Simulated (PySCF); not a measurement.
In(NH3)Me3 ([CH3][In]([CH3])([CH3])<-[NH3], C$_{3}$H$_{12}$InN): shieldings with and without spin–orbit coupling

Geometry (Å), atoms numbered from 1 in this order:
```xyz
17

In   -0.046   -0.014   -0.444
N     0.219    0.064    1.969
H    -0.680    0.189    2.432
H     0.821    0.834    2.257
H     0.631   -0.797    2.328
C     2.090   -0.045   -0.912
H     2.244   -0.098   -2.002
H     2.586   -0.923   -0.469
H     2.599    0.862   -0.552
C    -1.146    1.870   -0.611
H    -1.367    2.093   -1.667
H    -0.565    2.716   -0.212
H    -2.108    1.825   -0.077
C    -1.172   -1.889   -0.482
H    -2.117   -1.803    0.077
H    -0.589   -2.721   -0.056
H    -1.427   -2.164   -1.518
```

Level of theory for the GIAO shieldings: PBE0/pcSseg-1 (x2c-TZVPall-2c with s functions decontracted on In), gas phase, Gaussian nuclear model, PBE0-D3(BJ)/def2-SVP geometry (PySCF integrals, density fitting).

Equivalent atoms are averaged.

Isotropic shieldings, SFX2C-1e:
```csv
atoms,σ (ppm)
In1,2642
N2,241.0
C6/C10/C14,196.3
H3/H4/H5,30.30
H7/H8/H9/H11/H12/H13/H15/H16/H17,31.68
```

Problem. Give the shieldings of the two-component calculation and the changes.

Solution. 
| atoms | place against the nearest atom past Zn | spin change | σ, full (ppm) |
| --- | --- | --- | --- |
| In1 | itself | +789 | 3430 |
| N2 | bonded | +6.3 | 247.3 |
| C6/C10/C14 | bonded | -3.5 | 192.8 |
| H3/H4/H5 | 2 bonds away | +0.01 | 30.31 |
| H7/H8/H9/H11/H12/H13/H15/H16/H17 | 2 bonds away | -0.06 | 31.62 |

Spin change: spin–orbit X2C less spin-free X2C; at a heavy nucleus it also holds the spin-dependent field terms, which shield all compounds of the element alike (a few ppm at F already). Among H and C the largest spin change is at C6/C10/C14 (bonded): deshielded by 3.5 ppm, so its chemical shift rises against a spin-free estimate.

Problem. How much does spin–orbit coupling lower the total energy, and what happens to the HOMO–LUMO gap?

Solution. With screened-nuclear spin–orbit coupling the energy falls by 19.7 eV, nearly all of it in the cores of the heavy atoms; the gap goes from 6.59 to 6.55 eV.

Of two timed runs behind this (inputs of 17 atoms), the shorter took 57 s of wall time and the longer 2.5 min, on one thread of Intel Xeon Platinum 8488C. The hosts were shared, so the times are rough.
